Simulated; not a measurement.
## Molecular dynamics of F2GeH2

Input:

```yaml
crystal:
  periodic: [false, false, false]
  atoms:
    - { symbol: Ge, position_ang: [-0.240252, -0.092028, 0.337318] }
    - { symbol: H, position_ang: [0.980067, 0.065138, 1.418982] }
    - { symbol: F, position_ang: [1.759161, 0.010117, 0.374594] }
    - { symbol: F, position_ang: [-0.682263, 1.344454, -0.554325] }
    - { symbol: H, position_ang: [-0.562013, -1.221583, -0.688668] }
basis:
  gaussian: { orbitals: def2-SVP }
hamiltonian:
  xc: b3lyp
md:
  timestep: 0.5
  n_steps: 200
  ensemble: nve
  temperature: 300.0
  initial_velocities: maxwell_boltzmann
  seed: 11217
```

Launched with:

```bash
$ dft run input.yaml --threads 1 --pin off --max-ram 2048MiB --backend cpu --events-out ev --progress --plain --runs-dir out
```

It starts at the highest image of a converged band, a first-order saddle point between two minima.

Output, in part (one step line in 7, the closing report, with atoms numbered from 0):

```
md step     0: t =     0.00 fs  T =   300.0 K  F+E_penalty+E_count = -61973.45139334 eV  E_kin = 0.116334 eV  conserved = -61973.33505934 eV  (24 SCF iters)
md step     7: t =     3.50 fs  T =   164.5 K  F+E_penalty+E_count = -61973.39835262 eV  E_kin = 0.063772 eV  conserved = -61973.33458090 eV  (27 SCF iters)
md step    14: t =     7.00 fs  T =   302.4 K  F+E_penalty+E_count = -61973.45205985 eV  E_kin = 0.117258 eV  conserved = -61973.33480136 eV  (27 SCF iters)
md step    21: t =    10.50 fs  T =   670.4 K  F+E_penalty+E_count = -61973.59444855 eV  E_kin = 0.259971 eV  conserved = -61973.33447798 eV  (27 SCF iters)
md step    28: t =    14.00 fs  T =  1234.3 K  F+E_penalty+E_count = -61973.81356632 eV  E_kin = 0.478651 eV  conserved = -61973.33491531 eV  (26 SCF iters)
md step    35: t =    17.50 fs  T =  1795.0 K  F+E_penalty+E_count = -61974.03228575 eV  E_kin = 0.696073 eV  conserved = -61973.33621320 eV  (26 SCF iters)
md step    42: t =    21.00 fs  T =  2105.8 K  F+E_penalty+E_count = -61974.15228857 eV  E_kin = 0.816588 eV  conserved = -61973.33570053 eV  (26 SCF iters)
md step    49: t =    24.50 fs  T =  2390.9 K  F+E_penalty+E_count = -61974.26205928 eV  E_kin = 0.927150 eV  conserved = -61973.33490907 eV  (26 SCF iters)
md step    56: t =    28.00 fs  T =  2218.2 K  F+E_penalty+E_count = -61974.19415576 eV  E_kin = 0.860185 eV  conserved = -61973.33397103 eV  (27 SCF iters)
md step    63: t =    31.50 fs  T =  2352.4 K  F+E_penalty+E_count = -61974.24755811 eV  E_kin = 0.912223 eV  conserved = -61973.33533540 eV  (26 SCF iters)
md step    70: t =    35.00 fs  T =  2325.1 K  F+E_penalty+E_count = -61974.23754744 eV  E_kin = 0.901632 eV  conserved = -61973.33591577 eV  (29 SCF iters)
md step    77: t =    38.50 fs  T =  2248.8 K  F+E_penalty+E_count = -61974.20903379 eV  E_kin = 0.872038 eV  conserved = -61973.33699561 eV  (29 SCF iters)
md step    84: t =    42.00 fs  T =  2089.1 K  F+E_penalty+E_count = -61974.14718282 eV  E_kin = 0.810108 eV  conserved = -61973.33707487 eV  (29 SCF iters)
md step    91: t =    45.50 fs  T =  1872.1 K  F+E_penalty+E_count = -61974.06017170 eV  E_kin = 0.725954 eV  conserved = -61973.33421759 eV  (30 SCF iters)
md step    98: t =    49.00 fs  T =  1932.3 K  F+E_penalty+E_count = -61974.08211055 eV  E_kin = 0.749295 eV  conserved = -61973.33281548 eV  (29 SCF iters)
md step   105: t =    52.50 fs  T =  2049.3 K  F+E_penalty+E_count = -61974.12894113 eV  E_kin = 0.794667 eV  conserved = -61973.33427431 eV  (29 SCF iters)
md step   112: t =    56.00 fs  T =  2344.6 K  F+E_penalty+E_count = -61974.24631503 eV  E_kin = 0.909199 eV  conserved = -61973.33711628 eV  (29 SCF iters)
md step   119: t =    59.50 fs  T =  2381.1 K  F+E_penalty+E_count = -61974.26032607 eV  E_kin = 0.923358 eV  conserved = -61973.33696780 eV  (29 SCF iters)
md step   126: t =    63.00 fs  T =  2321.3 K  F+E_penalty+E_count = -61974.23605162 eV  E_kin = 0.900161 eV  conserved = -61973.33589023 eV  (29 SCF iters)
md step   133: t =    66.50 fs  T =  2309.9 K  F+E_penalty+E_count = -61974.23112176 eV  E_kin = 0.895714 eV  conserved = -61973.33540774 eV  (29 SCF iters)
md step   140: t =    70.00 fs  T =  2098.4 K  F+E_penalty+E_count = -61974.14757982 eV  E_kin = 0.813718 eV  conserved = -61973.33386138 eV  (29 SCF iters)
md step   147: t =    73.50 fs  T =  2277.1 K  F+E_penalty+E_count = -61974.21742763 eV  E_kin = 0.883004 eV  conserved = -61973.33442317 eV  (25 SCF iters)
md step   154: t =    77.00 fs  T =  2126.8 K  F+E_penalty+E_count = -61974.15995627 eV  E_kin = 0.824711 eV  conserved = -61973.33524491 eV  (29 SCF iters)
md step   161: t =    80.50 fs  T =  2162.0 K  F+E_penalty+E_count = -61974.17572166 eV  E_kin = 0.838365 eV  conserved = -61973.33735658 eV  (27 SCF iters)
md step   168: t =    84.00 fs  T =  1969.7 K  F+E_penalty+E_count = -61974.10111394 eV  E_kin = 0.763820 eV  conserved = -61973.33729388 eV  (26 SCF iters)
md step   175: t =    87.50 fs  T =  1676.4 K  F+E_penalty+E_count = -61973.98449823 eV  E_kin = 0.650084 eV  conserved = -61973.33441456 eV  (28 SCF iters)
md step   182: t =    91.00 fs  T =  1697.3 K  F+E_penalty+E_count = -61973.99121946 eV  E_kin = 0.658190 eV  conserved = -61973.33302988 eV  (27 SCF iters)
md step   189: t =    94.50 fs  T =  1687.8 K  F+E_penalty+E_count = -61973.98849978 eV  E_kin = 0.654490 eV  conserved = -61973.33400985 eV  (27 SCF iters)
md step   196: t =    98.00 fs  T =  1993.4 K  F+E_penalty+E_count = -61974.10991924 eV  E_kin = 0.773016 eV  conserved = -61973.33690336 eV  (29 SCF iters)
md step   200: t =   100.00 fs  T =  1917.6 K  F+E_penalty+E_count = -61974.07896631 eV  E_kin = 0.743621 eV  conserved = -61973.33534524 eV  (26 SCF iters)
Total energy: -61974.07916083 eV, -2277.5054016208 hartree
Atom 0 at    -0.763256    -0.191625     0.345858 Å, force     0.037066     0.132964    -0.248357 eV/Å
Atom 1 at     2.491820     0.831424     0.376779 Å, force    -2.429747     1.491865    -0.079312 eV/Å
Atom 2 at     3.267110     0.405257     0.381121 Å, force     2.304132    -1.413412     0.029167 eV/Å
Atom 3 at    -0.235385     1.281840    -0.524173 Å, force    -0.025195    -0.508493     0.161552 eV/Å
Atom 4 at    -1.233295    -1.078883    -0.953108 Å, force     0.113744     0.297076     0.136951 eV/Å
Dipole moment:    -0.472239    -0.151568     0.209592 e Å
```

All steps were run. The conserved energy stayed within 0.51 meV per atom of its start (net change -0.057 meV per atom), so the integration is sound. The kinetic energy rose, since the run started high on the potential surface and went downhill. It ends in pieces (FGeH + FH), so much of that is their flight and rotation, not heat. A run of 0.1 ps of so small a system gives no equilibrium averages. The orbitals stay closed-shell, which can raise the energy where a bond breaks towards radicals; this wasn't checked here.

Between its relaxed ends the band would form H2–F3 and break Ge1–H2, Ge1–F3. These pairs go: H2–F3 1.30 → 0.88 Å, Ge1–H2 1.64 → 3.41 Å, Ge1–F3 2.00 → 4.07 Å. In the last frame they stand as after the step (other bonds may differ from the relaxed reactants and products). It ends as FGeH + FH. Pairs count as bonded within 1.25 times the sum of covalent radii (0.12 Å more for H–H).

Last frame:

```xyz
5
Properties=species:S:1:pos:R:3
Ge -0.763 -0.192 0.346
H 2.492 0.831 0.377
F 3.267 0.405 0.381
F -0.235 1.282 -0.524
H -1.233 -1.079 -0.953
```

Run time: 6.5 min on 1 thread of Arm Neoverse V1 (shared host), peak memory 0.13 GiB.
